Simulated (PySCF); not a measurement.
PySCF input (M06-2X/def2-TZVPD):

```python
from pyscf import gto, scf, dft

mol = gto.M(
    atom='''
    O    -1.26086241   -0.78307349   -0.05683635
    B    -0.17650904   -0.10962302   -0.00795656
    O    -0.11286221    1.35319323    0.00031994
    O     1.16142137   -0.70197318    0.04694635
    H     0.74460991    1.66252637    0.30457658
    H     1.83636129   -0.05958372   -0.18823320
    ''',
    basis='def2-tzvpd',
    charge=-1,
    spin=0,
    verbose=4,
)

mf = dft.RKS(mol, xc='m062x').density_fit(auxbasis='def2-universal-jkfit')
mf.grids.level = 4
mf.conv_tol = 1e-9
mf.max_cycle = 100
mf.max_memory = 1500
mf.kernel()
if not mf.converged:
    mf = mf.newton()
    mf.kernel(mf.make_rdm1())
mf.analyze()
```

Output:

```
PySCF version 2.14.0

[INPUT] verbose = 4
[INPUT] num. atoms = 6
[INPUT] num. electrons = 32
[INPUT] charge = -1
[INPUT] spin (= nelec alpha-beta = 2S) = 0
[INPUT] symmetry False subgroup None
[INPUT] Mole.unit = angstrom
[INPUT] Symbol           X                Y                Z      unit          X                Y                Z       unit  Magmom
[INPUT]  1 O     -1.260862410000  -0.783073490000  -0.056836350000 AA   -2.382684635659  -1.479794431507  -0.107405135420 Bohr   0.0
[INPUT]  2 B     -0.176509040000  -0.109623020000  -0.007956560000 AA   -0.333553744110  -0.207157484748  -0.015035719294 Bohr   0.0
[INPUT]  3 O     -0.112862210000   1.353193230000   0.000319940000 AA   -0.213278666713   2.557164598316   0.000604598976 Bohr   0.0
[INPUT]  4 O      1.161421370000  -0.701973180000   0.046946350000 AA    2.194768304517  -1.326537056990   0.088715744048 Bohr   0.0
[INPUT]  5 H      0.744609910000   1.662526370000   0.304576580000 AA    1.407108799537   3.141719514167   0.575566320157 Bohr   0.0
[INPUT]  6 H      1.836361290000  -0.059583720000  -0.188233200000 AA    3.470219903853  -0.112596912283  -0.355709195550 Bohr   0.0

nuclear repulsion = 105.254018016553
number of shells = 65
number of NR pGTOs = 239
number of NR cGTOs = 175
basis = def2-tzvpd
ecp = {}

******** <class 'pyscf.df.df_jk.DFRKS'> ********
method = DFRKS
initial guess = minao
damping factor = 0
level_shift factor = 0
DIIS = <class 'pyscf.scf.diis.CDIIS'>
diis_start_cycle = 1
diis_space = 8
diis_damp = 0
SCF conv_tol = 1e-09
SCF conv_tol_grad = None
SCF max_cycles = 100
direct_scf = False
XC library pyscf.dft.libxc version 7.1.2
    S. Lehtola, C. Steigemann, M. J. T. Oliveira, and M. A. L. Marques,  SoftwareX 7, 1–5 (2018)
XC functionals = m062x
    Y. Zhao and D. G. Truhlar,  Theor. Chem. Acc. 120, 215 (2008)
    Y. Zhao and D. G. Truhlar,  Theor. Chem. Acc. 120, 215 (2008)
radial grids:
    Treutler-Ahlrichs [JCP 102, 346 (1995); DOI:10.1063/1.469408] (M4) radial grids

becke partition: Becke, JCP 88, 2547 (1988); DOI:10.1063/1.454033
pruning grids: <function nwchem_prune>
grids dens level: 4
symmetrized grids: False
atomic radii adjust function: <function treutler_atomic_radii_adjust>
small_rho_cutoff = 0
Set gradient conv threshold to 3.16228e-05
Initial guess from minao.
tot grids = 144304
******** <class 'pyscf.df.df.DF'> ********
auxbasis = def2-universal-jkfit
init E= -252.090435550951
  HOMO = -0.445023914088623  LUMO = -0.0316650630744668  gap/eV = 11.24807
cycle= 1 E= -251.65412259148  delta_E= 0.436  |g|= 1.14  |ddm|= 1.93
  HOMO = 0.112571706398577  LUMO = 0.13388261321494  gap/eV = 0.57990
[...]
cycle= 11 E= -251.920122023385  delta_E= -7.94e-10  |g|= 1.42e-05  |ddm|= 0.000117
  HOMO = -0.0974171805549203  LUMO = 0.121942263662486  gap/eV = 5.96907
Extra cycle  E= -251.920122023373  delta_E= 1.21e-11  |g|= 1.84e-05  |ddm|= 4.04e-05
converged SCF energy = -251.920122023373
**** SCF Summaries ****
Total Energy =                        -251.920122023373267
Nuclear Repulsion Energy =             105.254018016552649
One-electron Energy =                 -562.450085756392014
Two-electron Energy =                  205.275945716466083
Two-electron Coulomb Energy =          236.089176896951329
DFT Exchange-Correlation Energy =      -30.813231180485261
HOMO-LUMO gap [eV] =                     5.969074513732506
**** MO energy ****
MO #1   energy= -19.4231833982501  occ= 2
MO #2   energy= -19.4231718826525  occ= 2
MO #3   energy= -19.3101933505755  occ= 2
MO #4   energy= -6.8471141722249   occ= 2
MO #5   energy= -0.940786385036493 occ= 2
MO #6   energy= -0.89884275331017  occ= 2
MO #7   energy= -0.789669446194083 occ= 2
MO #8   energy= -0.406878087875971 occ= 2
MO #9   energy= -0.389193474146148 occ= 2
MO #10  energy= -0.307265649075564 occ= 2
MO #11  energy= -0.258161946700348 occ= 2
MO #12  energy= -0.206102647300945 occ= 2
MO #13  energy= -0.204353834647449 occ= 2
MO #14  energy= -0.189823202576659 occ= 2
MO #15  energy= -0.113803335081475 occ= 2
MO #16  energy= -0.0974171805549203 occ= 2
MO #17  energy= 0.121942263662486  occ= 0
MO #18  energy= 0.161553835977678  occ= 0
MO #19  energy= 0.175316309483406  occ= 0
MO #20  energy= 0.190039292146015  occ= 0
MO #21  energy= 0.201046930169027  occ= 0
MO #22  energy= 0.211689958090248  occ= 0
MO #23  energy= 0.218456420610353  occ= 0
MO #24  energy= 0.226205698424119  occ= 0
MO #25  energy= 0.250184476170974  occ= 0
MO #26  energy= 0.262991268275042  occ= 0
MO #27  energy= 0.269399985137543  occ= 0
MO #28  energy= 0.30221188946944   occ= 0
MO #29  energy= 0.313249122359655  occ= 0
MO #30  energy= 0.340307835742515  occ= 0
MO #31  energy= 0.349878195962167  occ= 0
MO #32  energy= 0.370311379717892  occ= 0
MO #33  energy= 0.370423888706374  occ= 0
MO #34  energy= 0.378138904493513  occ= 0
MO #35  energy= 0.388820301543852  occ= 0
MO #36  energy= 0.427523673484038  occ= 0
MO #37  energy= 0.43968588156678   occ= 0
MO #38  energy= 0.445912150854211  occ= 0
MO #39  energy= 0.453548909631984  occ= 0
MO #40  energy= 0.456685324586414  occ= 0
MO #41  energy= 0.459534094479565  occ= 0
MO #42  energy= 0.4651632817558    occ= 0
MO #43  energy= 0.472013132567761  occ= 0
MO #44  energy= 0.480973294580888  occ= 0
MO #45  energy= 0.49627848327781   occ= 0
MO #46  energy= 0.49992105245064   occ= 0
MO #47  energy= 0.52576131047724   occ= 0
MO #48  energy= 0.598525071111592  occ= 0
MO #49  energy= 0.654064309577236  occ= 0
MO #50  energy= 0.656852687881081  occ= 0
MO #51  energy= 0.662260606490404  occ= 0
MO #52  energy= 0.681810973605301  occ= 0
MO #53  energy= 0.689193185631636  occ= 0
MO #54  energy= 0.691195934287543  occ= 0
MO #55  energy= 0.709444288277939  occ= 0
MO #56  energy= 0.732195210820517  occ= 0
MO #57  energy= 0.732319747901566  occ= 0
MO #58  energy= 0.754246309686948  occ= 0
MO #59  energy= 0.776189335997041  occ= 0
MO #60  energy= 0.791936740617376  occ= 0
MO #61  energy= 0.792941245124839  occ= 0
MO #62  energy= 0.808072365414491  occ= 0
MO #63  energy= 0.818836692620782  occ= 0
MO #64  energy= 0.884157527833946  occ= 0
MO #65  energy= 0.905602985301428  occ= 0
MO #66  energy= 0.928713455555972  occ= 0
MO #67  energy= 0.962241435927081  occ= 0
MO #68  energy= 0.97369928073287   occ= 0
MO #69  energy= 0.989021944841333  occ= 0
MO #70  energy= 1.00983997419458   occ= 0
MO #71  energy= 1.03953802001971   occ= 0
MO #72  energy= 1.05275236576411   occ= 0
MO #73  energy= 1.07056412984865   occ= 0
MO #74  energy= 1.08545490099976   occ= 0
MO #75  energy= 1.13037082844858   occ= 0
MO #76  energy= 1.14652235937972   occ= 0
MO #77  energy= 1.15622649166575   occ= 0
MO #78  energy= 1.19636770842492   occ= 0
MO #79  energy= 1.22495324657444   occ= 0
MO #80  energy= 1.24284617450352   occ= 0
MO #81  energy= 1.34602788633455   occ= 0
MO #82  energy= 1.36343385182867   occ= 0
MO #83  energy= 1.43482488054692   occ= 0
MO #84  energy= 1.46200281463199   occ= 0
MO #85  energy= 1.48929471524545   occ= 0
MO #86  energy= 1.55921264718611   occ= 0
MO #87  energy= 1.63472060675926   occ= 0
MO #88  energy= 1.67350240193496   occ= 0
MO #89  energy= 1.81306150247764   occ= 0
MO #90  energy= 1.83364250904932   occ= 0
MO #91  energy= 1.85255307801076   occ= 0
MO #92  energy= 1.88381748938874   occ= 0
MO #93  energy= 1.95713271536641   occ= 0
MO #94  energy= 2.02458916414261   occ= 0
MO #95  energy= 2.0354020357835    occ= 0
MO #96  energy= 2.09224046600894   occ= 0
MO #97  energy= 2.12471531535413   occ= 0
MO #98  energy= 2.1540870856538    occ= 0
MO #99  energy= 2.20743701497917   occ= 0
MO #100 energy= 2.22165730862916   occ= 0
MO #101 energy= 2.29176518355803   occ= 0
MO #102 energy= 2.3126054290106    occ= 0
MO #103 energy= 2.34061115980088   occ= 0
MO #104 energy= 2.36261612154608   occ= 0
MO #105 energy= 2.37832426221194   occ= 0
MO #106 energy= 2.47235208610484   occ= 0
MO #107 energy= 2.51286284097534   occ= 0
```
